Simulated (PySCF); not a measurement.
# Telling isomers of C$_{3}$H$_{10}$NPSi apart by NMR

[PySCF: PBE0/pcSseg-1 with gauge-including orbitals; coordinates at the GFN2-xTB level; equivalent nuclei averaged; no relativistic terms; gas phase; one computed conformer]

References, each an isolated molecule treated in the same way: ¹H, ¹³C against TMS. Splittings of carbon signals by F and P are missing where no couplings were computed. Where no couplings were computed, multiplicities follow the n + 1 count of equivalent neighbours, and m marks all less simple cases (inequivalent or close neighbours, rings, F or P nearby). Shifts are as computed. Against solution values, carbons near 30 ppm lie about +3 ppm off and those near 130 ppm about +5 ppm. Of 1211 compounds with measured shifts, 218 miss one by over three times the rms of a fit or turn the order of signals round; such compounds aren't used in these exercises. OH and NH positions are gas-phase values without hydrogen bonding to other molecules.

(1) Tabulate the signals of `CP1(=N[SiH3])CC1`, `C[P@@]1(=N)C[C@H]1[SiH3]`, `C=CN(C)[SiH2]P` and their relative energies.

(2) What is the quickest way to tell CP1(=N[SiH3])CC1 from C=CN(C)[SiH2]P?

(3) What is the quickest way to tell C[P@@]1(=N)C[C@H]1[SiH3] from C=CN(C)[SiH2]P?

(4) What is the quickest way to tell CP1(=N[SiH3])CC1 from C[P@@]1(=N)C[C@H]1[SiH3]?

Answers

(1) 
```tsv
SMILES	carbon types	δC	δH	E rel. (kcal/mol)
CP1(=N[SiH3])CC1	2×CH2 1×CH3	18.5, 9.2	4.74 (m, 3H), 1.73 (m, 2H), 1.61 (m, 3H), 0.81 (m, 2H)	11.8
C[P@@]1(=N)C[C@H]1[SiH3]	1×CH 1×CH2 1×CH3	22.7, 20.0, 0.8	4.01 (m, 3H), 1.67 (m, 1H), 1.51 (m, 3H), 1.06 (m, 1H), 0.55 (m, 1H), 0.52 (br s, 1H)	30.4
C=CN(C)[SiH2]P	1×CH 1×CH2 1×CH3	145.6, 85.4, 34.8	6.32 (m, 1H), 5.30 (m, 2H), 4.01 (m, 1H), 3.94 (m, 1H), 2.72 (s, 3H), 1.07 (m, 2H)	0.0
```

Energies are electronic energies at PBE0/pcSseg-1 on these geometries, without zero-point or thermal terms, each for the one conformer computed, which needn't be the lowest.

(2) Count the carbon signals: 2 against 3. The first has a three-membered-ring carbon (CH2) at 9.2 ppm, the second an alkene carbon bearing nitrogen (CH) at 145.6 ppm. Their most deshielded carbons lie at 18.5 and 145.6 ppm. In the proton spectra the most deshielded non-exchanging signals are 4.74 (m, 3H) and 6.32 (m, 1H).

(3) Both give the same number of carbon signals, with the same numbers of each carbon type, so the positions decide. The first has a three-membered-ring carbon (CH2) at 22.7 ppm, the second an alkene carbon bearing nitrogen (CH) at 145.6 ppm. In the proton spectra the most deshielded non-exchanging signals are 4.01 (m, 3H) and 6.32 (m, 1H).

(4) Count the carbon signals: 2 against 3. The first has a three-membered-ring carbon (CH2) at 9.2 ppm, the second a three-membered-ring carbon (CH) at 0.8 ppm. Their most deshielded carbons lie at 18.5 and 22.7 ppm. In the proton spectra the most deshielded non-exchanging signals are 4.74 (m, 3H) and 4.01 (m, 3H).

Time and hardware: 3 timed runs behind this (PBE0/pcSseg-1 NMR shielding; inputs of 16 atoms) needed 21 to 62 s of wall time each, on one thread of Arm Neoverse V1 or Arm Neoverse V2 (where recorded). Some hosts were shared, so the times are rough.
